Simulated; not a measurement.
Reactions of `B[SiH](F)Cl`.

Program: an electronic-structure code. Geometries: PBE0-D4/def2-TZVP. ΔE: electronic, gas phase. CCSD(T)/CBS is the MP2 limit (def2-TZVPP, def2-QZVPP) plus CCSD(T) − MP2 in def2-TZVPP, frozen cores. This one scheme is used for every species. Double bonds are as drawn, so ΔE can hold a change between cis and trans. Functionals use def2-TZVPP. B3LYP here is the variant with VWN-RPA as its local correlation; programs differ in this. def2 core potentials past Kr. For Br, I, Se, Ti outer-core shells are correlated without core-valence functions, which leaves a few kJ/mol of doubt a bond. Scalar relativity is left out up to krypton. One conformer a species, not always the lowest. Close contacts that the SMILES don't draw, and that count in the energies: I···B 2.62 Å in `B[SiH](F)I`.

| reaction | CCSD(T)/CBS(def2) (kJ/mol) |
| --- | --- |
| `B[SiH](F)Cl` + `N/C=C\[SiH2]I` → `B[SiH](F)I` + `N/C=C/[SiH2]Cl` | -7 |
| `B[SiH](F)Cl` + NH₃ → `B[SiH](N)F` + HCl | 38 |
| `B[SiH](F)Cl` + `CC(C)N` → `BNC(C)C` + `F[SiH2]Cl` | -180 |
| `B[SiH](F)Cl` + `CBN` → `B[SiH](Cl)BN` + fluoromethane | 238 |
| `B[SiH](F)Cl` + `CNB(C)[SiH3]` → `B[SiH](C)Cl` + `CNB(F)[SiH3]` | 10 |
| `B[SiH](F)Cl` + `FCC([SiH3])Br` → `BC([SiH3])Br` + `FC[SiH](F)Cl` | ? |
| `B[SiH](F)Cl` + `C[O][Zn][O][SiH3]` → `B[Si](F)(Cl)O[SiH3]` + `C[O][ZnH]` | ? |
| `B[SiH](F)Cl` + `C[O][Ti]([F])([Cl])[SeH]` → `B[Si](C)(F)Cl` + `[OH][Ti]([F])([Cl])[SeH]` | -88 |

Q: Fill in the missing values. (An estimate is asked.)

A: The calculation gave: `B[SiH](F)Cl` + `FCC([SiH3])Br` → `BC([SiH3])Br` + `FC[SiH](F)Cl`: -54.3 kJ/mol; `B[SiH](F)Cl` + `C[O][Zn][O][SiH3]` → `B[Si](F)(Cl)O[SiH3]` + `C[O][ZnH]`: -83.5 kJ/mol.

Largest T1 diagnostic: 0.023, for `[OH][Ti]([F])([Cl])[SeH]`.

Wall-clock times of runs on species here (2 to 15 atoms): PBE0-D4/def2-TZVPP single point (25 runs), 0.2 to 9 s each on 2 to 4 threads, plus one NVIDIA H100 GPU for 2 of the runs; CCSD(T)/def2-TZVPP single point (23 runs), 0.25 s to 17 min each on 2 to 4 threads, plus one NVIDIA H100 GPU for 3 of the runs. They ran on various AMD EPYC, Arm Neoverse and Intel Xeon processors (where recorded). Some hosts and some GPUs were shared with other jobs. The program was a development build.
